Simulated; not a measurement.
Relaxation of a periodic cell of 17 atoms, Si16F (host Si, host structure diamond, interstitial F), cell charge -1, to a largest force component of 0.03 eV/Å in at most 60 steps.

Computed with DFT PBEsol, scalar-relativistic, plane waves, PAW. Settings: PAW set soft_1, cutoff 420 eV, k mesh 2x2x2, gaussian smearing 0.05 eV, no spin polarisation.

```xyz
17
Lattice="0.0000 5.4300 5.4300 5.4300 0.0000 5.4300 5.4300 5.4300 0.0000" Properties=species:S:1:pos:R:3
Si 0.000 0.000 0.000
Si 1.357 1.357 1.357
Si 2.715 2.715 0.000
Si 4.072 4.072 1.357
Si 2.715 0.000 2.715
Si 4.072 1.357 4.072
Si 5.430 2.715 2.715
Si 6.787 4.072 4.072
Si 0.000 2.715 2.715
Si 1.357 4.072 4.072
Si 2.715 5.430 2.715
Si 4.072 6.787 4.072
Si 2.715 2.715 5.430
Si 4.072 4.072 6.787
Si 5.430 5.430 5.430
Si 6.787 6.787 6.787
F 4.127 6.769 6.747
```

Question: Where does it end, and by what steps?

Answer: It converged. Limits of this set-up: PAW files made for another functional, charged cell in a uniform background, uncorrected. After 2 steps the energy has fallen by 0.023 eV; F17 moved furthest, 0.04 Å.

```csv
step,energy less start (eV),largest force component (eV/Å),accepted
0,0.0000,0.216,yes
1,-0.0213,0.069,yes
2,-0.0233,0.029,yes
```

```xyz
17
Lattice="0.0000 5.4300 5.4300 5.4300 0.0000 5.4300 5.4300 5.4300 0.0000" Properties=species:S:1:pos:R:3
Si -0.006 0.009 0.007
Si 1.356 1.354 1.354
Si 2.712 2.719 -0.008
Si 4.077 4.079 1.352
Si 2.709 -0.010 2.722
Si 4.076 1.353 4.076
Si 5.436 2.717 2.716
Si 6.775 4.078 4.082
Si -0.006 2.701 2.698
Si 1.364 4.070 4.068
Si 2.733 5.440 2.698
Si 4.073 6.790 4.057
Si 2.733 2.700 5.438
Si 4.072 4.060 6.789
Si 5.422 5.440 5.439
Si 6.805 6.789 6.787
F 4.095 6.779 6.770
```

Whether the end is a true minimum wasn't checked by a vibrational analysis.

Time of the run: 28 s on 1 thread of Arm Neoverse V2 (shared host), peak memory 0.52 GiB.
